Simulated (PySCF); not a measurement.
## Radial density of Ra (radium, neutral)

r2SCAN, [Rn] 6d1 7s1, high-spin 3D determinant (an excited configuration). Calculation: PySCF 2.14, in aug-cc-pVTZ-X2C (10s9p7d4f, 100 functions); scalar relativity by spin-free X2C-1e.

| r (bohr) | 4πr²ρ (e/bohr) | 4πr²(ρα − ρβ) |
| --- | --- | --- |
| 0.0181 | 109.6 | -0.0010 |
| 0.0305 | 143.4 | 0.0008 |
| 0.0513 | 165.7 | 0.0040 |
| 0.0863 | 135.1 | 0.0075 |
| 0.145 | 153.0 | 0.0019 |
| 0.244 | 98.42 | 0.0150 |
| 0.410 | 86.22 | 0.0028 |
| 0.690 | 34.29 | 0.0335 |
| 1.16 | 14.75 | 0.0361 |
| 1.95 | 5.819 | 0.0906 |
| 3.29 | 1.233 | 0.4798 |
| 5.53 | 0.3257 | 0.3180 |
| 9.30 | 0.02732 | 0.0273 |
| 15.6 | 0.0001481 | 0.0001 |

Densities and radii are taken from the X2C orbitals without a picture-change correction, which distorts them close to the nucleus.

Spin-orbit coupling, absent here, splits the open shell strongly.
